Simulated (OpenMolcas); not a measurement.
## Rn II: the spin-orbit constant, worked from levels

```
Program             : OpenMolcas 26.06
Basis               : ANO-R3 [9s8p6d3f3g2h]
Scalar Hamiltonian  : X2C, finite nucleus
Active space        : 5 electrons in 9 orbitals (RAS2 6p; RAS3 6d 7s, at most 1 electron)
State averaging     : 2S+1 = 2 odd, 3 roots; 2S+1 = 4 even, 18 roots; 2S+1 = 2 even, 46 roots
Spin-orbit coupling : RASSI with atomic mean-field integrals over the reference wave functions, term energies averaged over their components
```

Methods: RASSCF; MS-RASPT2, IPEA 0.25 Eh, imaginary shift 0.1 Eh (closed shells correlated: 5d 6s).

**The spin-orbit constant.** For the Hund term ²P° of p5, E(J) = (A/2) J(J+1) + constant and ζ = -2S·A = -A. From J = 1/2 to J = 3/2 the energy changes by 1.5 A.

```json
{"Source": "RASSCF", "E(3/2) - E(1/2)": "-27174.2", "A": "-18116.1", "ζ": "18116"}
{"Source": "MS-RASPT2", "E(3/2) - E(1/2)": "-27174.2", "A": "-18116.1", "ζ": "18116"}
```

All in cm-1. Both methods take the spin-orbit matrix elements from the reference wave functions, so the second can move ζ only through the term energies and any multistate remixing.

Over all roots computed the reference weight is 0.83 to 0.92 in MS-RASPT2; the roots of lowest weight are the least certain, and an intruder state may touch them. Spin-orbit splittings of 6p shells tend to come out small when the coupling is added on scalar orbitals. Only configurations of the active space appear.

° marks odd parity.

Of two timed runs behind this, the shorter took 37 s of wall time and the longer 98 s, on one thread (processor not recorded). Launch command: `OMP_NUM_THREADS=1 MOLCAS_MEM=1689 MOLCAS_PROJECT=a pymolcas a.inp > a.log`.
